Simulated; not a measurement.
Someone proposes this structure and relaxes it. Disilazane (intended: SMILES [SiH3]N[SiH3]), positions of N2 and Si3 exchanged; pre-relaxed with PBE/def2-TZVP. The geometry shown is the pre-relaxed one.

```xyz
10

Si     1.5310    -0.1287     0.3693
N     -1.5567     0.3490    -0.0642
Si     0.0451     0.6807    -1.3260
H      2.7356    -0.8211    -0.2007
H      2.0592     0.9207     1.3098
H      0.8481    -1.1352     1.2786
H     -0.1273    -0.7654    -1.8228
H     -1.4278    -0.4833     0.5218
H     -2.4091     0.2304    -0.6184
H     -1.6983     1.1533     0.5525
```
Charge 0, spin multiplicity 1.

What does the optimisation end at, by frozen-core MP2/def2-TZVP, restricted?

After 12 energy evaluations the energy has fallen by 0.022 eV and it keeps the bonding that the shown geometry already has, which is not the intended one, SMILES [NH3+][SiH-][SiH3]. The end point (C1): minimum.

Final geometry:
Bonds (Å): Si1–Si3 2.384, Si1–H4 1.484, Si1–H5 1.488, Si1–H6 1.498, N2–Si3 2.039, N2–H8 1.018, N2–H9 1.017, N2–H10 1.017, Si3–H7 1.516; angles (°): Si3–Si1–H4 112.1, Si3–Si1–H5 113.6, Si3–Si1–H6 112.0, H4–Si1–H5 106.8, H4–Si1–H6 107.1, H5–Si1–H6 104.8, Si3–N2–H8 113.1, Si3–N2–H9 109.4, Si3–N2–H10 110.6, H8–N2–H9 108.3, H8–N2–H10 108.0, H9–N2–H10 107.3, Si1–Si3–N2 90.3, Si1–Si3–H7 91.1, N2–Si3–H7 88.5.

Another start of this set ends 2.23 eV lower at this level (the intended structure, SMILES [SiH3]N[SiH3]; Cs). Bonds are judged by distance (1.2 times the sum of covalent radii, 1.32 for bridging hydrogen, 1.5 where pieces are held stiffly; atoms across a flat four-ring of two O, N, S or halogen bridges, and doubly bridged s-block atoms, are not joined).
